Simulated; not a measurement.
Ti(OiPr)Cl3 (C3H7Cl3OTi). The state is a singlet with charge 0. Geometry r2SCAN-D4/def2-SVP, basis def2-TZVP.

```tsv
run	HOMO (eV)	LUMO (eV)
A	-8.95	-2.95
B	-10.31	-1.91
C	-11.70	-0.89
D	-7.89	-3.78
E	-7.54	-3.76
F	-9.19	-2.94
```

LC-ωPBE has ω = 0.4 bohr⁻¹.

Problem. The runs used CAM-B3LYP, LC-ωPBE, PBE, PBE0, r2SCAN, r2SCAN0. Estimate which is which.

Solution. A PBE0 (25 % exact exchange); B CAM-B3LYP (range-separated); C LC-ωPBE (range-separated); D r2SCAN (0 % exact exchange); E PBE (0 % exact exchange); F r2SCAN0 (25 % exact exchange). Exact exchange lowers occupied and raises empty levels; among semilocal functionals meta-GGAs tend to open the gap a little, and such runs are hard to tell apart. The gap grows from 3.78 eV (PBE) to 10.81 eV (LC-ωPBE).

Cost: 6 timed runs behind this (inputs of 15 atoms) needed 7.5 to 22 s of wall time each (median 16 s), on 4 threads of Arm Neoverse V1. The hosts were shared, and the program was a development build.
